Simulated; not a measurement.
Consider the redistribution: `FC(F)(F)C[O][Hf]([Cl])([Cl])[Cl]` + `[F][In]([F])[O][SiH3]` → `[SiH3][O][Hf]([Cl])([Cl])[Cl]` + `[F][In]([F])[O]CC(F)(F)F`.

Gas-phase electronic energies from the program, PBE0-D4/def2-TZVP geometries. CCSD(T)/CBS is the MP2 limit (def2-TZVPP, def2-QZVPP) plus CCSD(T) − MP2 in def2-TZVPP, frozen cores. def2 core potentials past Kr. For Hf, In outer-core shells are correlated without core-valence functions, which leaves a few kJ/mol of doubt a bond. Each species was taken in one conformer, which may not be the lowest. Close contacts that the SMILES don't draw, and that count in the energies: F···In 2.52 Å in `[F][In]([F])[O]CC(F)(F)F`.

```csv
species,CCSD(T)/CBS(def2) energy (Eh)
`FC(F)(F)C[O][Hf]([Cl])([Cl])[Cl]`,-1879.40108
`[F][In]([F])[O][SiH3]`,-755.56161
`[SiH3][O][Hf]([Cl])([Cl])[Cl]`,-1793.64045
`[F][In]([F])[O]CC(F)(F)F`,-841.32974
```

(1) Work out ΔE.

Largest T1 diagnostic among the species: 0.017.

Results:

(1) ΔE = (-1793.64045) + (-841.32974) − (-1879.40108) − (-755.56161) = -0.00750 Eh = -19.7 kJ/mol.

Leaving LDA and LC-ωPBE aside and taking each functional with its dispersion term where it has one, the values, not all of them listed here, spread over 6.7 kJ/mol, from r2SCAN-D4 to B2PLYP. LDA lies −4.5 kJ/mol from PBE without D4. In def2-TZVPP, CCSD(T) changes the Hartree–Fock value by −6.9 kJ/mol (the triples alone add −1.2 kJ/mol) and MP2 changes it by −5.3 kJ/mol.

Wall times of runs on species here (8 to 12 atoms): r2SCAN-D4/def2-TZVPP single point (4 runs), 3.3 to 7.5 s each on 2 to 4 threads, plus one NVIDIA H100 GPU for 3 of the runs; PBE0-D4/def2-TZVP vibrational analysis (4 runs), 87 s to 2 min each on 2 to 4 threads, plus one NVIDIA H100 GPU for 3 of the runs. They ran on AMD EPYC 7R13 or Arm Neoverse V2. The hosts and some GPUs were shared, so the times are rough. The program was a development build.
